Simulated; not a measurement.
Reactions of GeH$_{7}$NO$_{2}$Si, SMILES `O[SiH2][NH][GeH2][OH]`.

Program: an electronic-structure code. Geometries: PBE0-D4/def2-TZVP. ΔE: electronic, gas phase. CCSD(T)/CBS adds triple-zeta CCSD(T) − MP2 to the extrapolated MP2 energy (def2 sets, frozen cores). This one scheme is used for every species. Functionals use def2-TZVPP. For Ge outer-core shells are correlated without core-valence functions, which leaves a few kJ/mol of doubt a bond. Scalar relativity is left out up to krypton. Each species was taken in one conformer, which may not be the lowest.

```
                                                                        reaction  HF/CBS(def2) (eV)  ωB97X-V (eV)  r2SCAN-D4 (eV)  B2PLYP (eV)
                      `O[SiH2][NH][GeH2][OH]` + H₂ → silanol + `[NH2][GeH2][OH]`               0.47          0.70            0.76         0.66
              `O[SiH2][NH][GeH2][OH]` + `FBS` → `O[SiH2]SBF` + `[NH2][GeH2][OH]`               0.26          0.24            0.21         0.24
              `O[SiH2][NH][GeH2][OH]` + `OCO` → `OCO[SiH2]O` + `[NH2][GeH2][OH]`              -0.36         -0.25           -0.25        -0.27
`O[SiH2][NH][GeH2][OH]` + `C=C[SiH2]N` → `C=C[SiH2]N[SiH2]O` + `[NH2][GeH2][OH]`               0.09          0.12            0.12         0.13
    `O[SiH2][NH][GeH2][OH]` + `O[SiH2]F` → `O[SiH2]O[SiH2]F` + `[NH2][GeH2][OH]`              -0.66         -0.40           -0.40        -0.45
`O[SiH2][NH][GeH2][OH]` + `O[SiH](O)O` → `O[SiH2]O[SiH](O)O` + `[NH2][GeH2][OH]`              -0.62         -0.45           -0.45        -0.48
```

Give the CCSD(T)/CBS values in the same order. (Estimate.)

The calculation gave: 0.75, 0.25, -0.23, 0.11, -0.41, -0.45 eV.

Largest T1 diagnostic: 0.014, for `FBS`.

Wall times of runs on species here (2 to 15 atoms): PBE0-D4/def2-TZVPP single point (14 runs), 0.05 to 16 s each on 2 to 4 threads, plus one NVIDIA H100 GPU for 3 of the runs; PBE0-D4/def2-TZVP vibrational analysis (8 runs), 0.15 s to 5.3 min each on 2 to 4 threads. They ran on various AMD EPYC, Arm Neoverse and Intel Xeon processors (where recorded). Some hosts and some GPUs were shared, and the program was a development build.
